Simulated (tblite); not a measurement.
Compound: C₇H₅F₃ (charge +1 and doublet state).
Bonds: F1–C2, C2–F3, C2–F4, C2–C5, C5–C6, C6–C7, C7–C8 (double), C8–C9, C9–C10 (double), C5–C10. Hydrogens: H11 on C6; H12 on C7; H13 on C8; H14 on C9; H15 on C10.

Computed geometry: GFN2-xTB, gas phase. This method treats the open shell by occupation alone, without spin polarisation.

(1) What internal coordinates does the optimisation give?

Results:

(1) 
```tsv
bond	length (Å)
F1–C2, C2–F3	1.325
C2–F4	1.335
C2–C5	1.535
C5–C6	1.396
C6–C7, C9=C10	1.392
C7=C8, C8–C9	1.389
C5–C10	1.385
C6–H11, C10–H15	1.086
C7–H12	1.081
C8–H13	1.084
C9–H14	1.090
```

Bonds in one row agree within 0.01 Å and their mean is given. A selection of angles:
```tsv
angle	degrees
F1–C2–F3	108.8
F1–C2–F4	108.0
F1–C2–C5	110.9
F4–C2–C5	108.2
C2–C5–C6	119.5
C6–C5–C10	120.1
C5–C6–C7	122.1
C6–C7–C8	117.7
C7–C8–C9	119.2
C8–C9–C10	123.1
C5–C10–C9	116.7
```

Torsions: F1–C2–C5–C6 58° (synclinal); C2–C5–C6–C7 -175° (antiperiplanar); C5–C6–C7–C8 -9° (synperiplanar); C6–C7–C8–C9 9° (synperiplanar); C7–C8–C9–C10 -9° (synperiplanar); C8–C9–C10–C5 9° (synperiplanar); C2–C5–C10–C9 175° (antiperiplanar). The mirror-image conformer, all signs reversed, is as good.

Of the pairs four or more bonds apart, F3···H15 is among the closest relative to their van der Waals radii: 2.39 Å, 90 % of the sum of Bondi's values. The 6-membered ring C5–C6–C7–C8–C9–C10 has internal angles of 116.7° to 123.1°; it is slightly puckered (a soft mode that the optimisation may not have finished), 0.03 Å rms from its mean plane, widest ring torsion 9°. C7 (carbon bonded to 2 C and H) is planar (angles 121.5°, 120.5° and 117.7°, sum 359.8°, 0.03 Å off the plane of its three neighbours). C6 (carbon bonded to 2 C and H) is planar (angles 122.1°, 119.1° and 118.3°, sum 359.5°, 0.05 Å off the plane of its three neighbours). The C–C distances run from 1.385 Å (C5–C10, drawn single in one of several resonance forms) to 1.535 Å (C2–C5, drawn single), a spread of 0.150 Å. C8 (carbon bonded to 2 C and H) is planar (angles 121.5°, 119.3° and 119.2°, sum 360.0°, 0.01 Å off the plane of its three neighbours). C5 (carbon bonded to 3 C) is planar (angles 120.3°, 120.1° and 119.5°, sum 359.9°, 0.03 Å off the plane of its three neighbours).

Point group: C1 (no symmetry element, even within 0.4 Å). Its GFN2-xTB frequencies are all real (lowest 25 cm⁻¹).

The run took 0.53 s of wall time on an Arm Neoverse V2 with one thread (shared host). This is the geometry optimisation.
